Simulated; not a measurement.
The same molecule with X = Mg, Zn, Cd. PBE0-D4/def2-TZVP geometries, multiplicity 1. Each molecule was computed in one conformer, which needn't be the lowest.

Elements past krypton have def2 core potentials. Outer-core shells of Cd, Mg are correlated without core-valence functions. Scalar relativity is left out up to krypton. Spin–orbit coupling is left out.

| X | molecule | vertical ionisation energy (CCSD(T)/def2-TZVPP) / eV | mean X–N bond length / Å | mean X–S bond length / Å | size of the dipole moment (ωB97M-V/def2-TZVPP) / D | HOMO energy (PBE/def2-TZVPP) / eV | HOMO–LUMO gap (PBE/def2-TZVPP) / eV |
| --- | --- | --- | --- | --- | --- | --- | --- |
| Zn | `[NH2][Zn][SH]` | 9.38 | 1.814 | 2.156 | 2.06 | -5.76 | 4.33 |
| Cd | `[NH2][Cd][SH]` | 9.15 | 2.011 | 2.329 | 2.23 | -5.75 | 3.95 |

(1) Give the row for X = Mg, `[NH2][Mg][SH]`. (Best estimate.)

## Answers

(1) The program gave:
| X | molecule | vertical ionisation energy (CCSD(T)/def2-TZVPP) / eV | mean X–N bond length / Å | mean X–S bond length / Å | size of the dipole moment (ωB97M-V/def2-TZVPP) / D | HOMO energy (PBE/def2-TZVPP) / eV | HOMO–LUMO gap (PBE/def2-TZVPP) / eV |
| --- | --- | --- | --- | --- | --- | --- | --- |
| Mg | `[NH2][Mg][SH]` | 8.95 | 1.879 | 2.290 | 1.87 | -5.17 | 3.36 |

From Mg to Cd the vertical ionisation energy (CCSD(T)/def2-TZVPP) isn't monotonic: highest at Zn, lowest at Mg; the mean X–N bond length isn't monotonic: highest at Cd, lowest at Zn; the mean X–S bond length isn't monotonic: highest at Cd, lowest at Zn; the HOMO energy (PBE/def2-TZVPP) isn't monotonic: highest at Mg, lowest at Zn; the HOMO–LUMO gap (PBE/def2-TZVPP) isn't monotonic: highest at Zn, lowest at Mg. Bonds lengthen as the atom grows down the group. Dipoles are sizes alone, and their direction can turn along the series.

Wall times of runs on species here (6 atoms): PBE0-D4/def2-TZVPP single point (3 runs), 1.1 to 1.4 s each; wB97M-V/def2-TZVPP single point (3 runs), 4.9 to 5.5 s each; PBE0-D4/def2-TZVP relaxation (3 runs), 8.5 to 12 s each; PBE0-D4/def2-TZVP vibrational analysis (3 runs), 31 to 34 s each. They ran on 2 to 4 threads of AMD EPYC 7R13 or Arm Neoverse V2. The hosts were shared, and the program was a development build.
